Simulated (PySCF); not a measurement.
Ions at one geometry of [No(H2CO)]2+

PySCF 2.14.0, RKS PBE0, No Stuttgart RSC 1997 with ECP60, O def2-SVP, C def2-SVP, H def2-SVP; non-relativistic Hamiltonian with scalar-relativistic core potentials where named; density fitting; no spin-orbit coupling; singlets restricted, open shells unrestricted. The geometry is relaxed for charge +2, singlet, vacuum:

```xyz
5

No    0.0000    0.0000   -0.0483
O     0.0000    0.0000    2.1781
C     0.0000    0.0000    3.4091
H     0.9555    0.0000    3.9696
H    -0.9555    0.0000    3.9696
```

Energies count from the relaxed state; an electron taken off or put on is at rest in vacuum. Charges and spins are Mulliken's.

```json
{"state": "charge +2, singlet, vacuum", "energy (eV)": "0.00", "spin squared": "0.00", "charge on No1 (e)": "1.74", "spin on No1 (e)": "0.00", "dipole about the centre of mass (D)": "4.44"}
{"state": "charge +1, doublet, vacuum", "energy (eV)": "-10.77", "spin squared": "0.75", "charge on No1 (e)": "0.81", "spin on No1 (e)": "1.00", "dipole about the centre of mass (D)": "4.83"}
```

Task: What does the state charge +3, doublet, vacuum give?

Result: energy (eV) 21.10, spin squared 0.76, charge on No1 (e) 2.02, spin on No1 (e) 0.15, dipole about the centre of mass (D) 14.07.

With an electron taken off (doublet) the charges change, summed by element, by No +0.28 e, O +0.29 e, C +0.13 e, H +0.31 e. The vertical ionisation energy is 21.10 eV, against −ε(HOMO) = 18.39 eV of the relaxed state. The level lies 2.7 eV too high, as is usual for semilocal functionals and global hybrids, which keep a self-interaction error.

With an electron put on (doublet) the charges change, summed by element, by No -0.93 e, O +0.06 e, C -0.04 e, H -0.09 e. The vertical electron affinity is 10.77 eV, against −ε(LUMO) = 12.63 eV of the relaxed state.

Open shells may have lower solutions than those found.

No other spin state of this charge was computed.

Run times: 4 timed runs behind this (inputs of 5 atoms) took 4.7 to 41 s of wall time each, on 2 threads of Arm Neoverse V2. The hosts were shared with other jobs, which can slow a run.
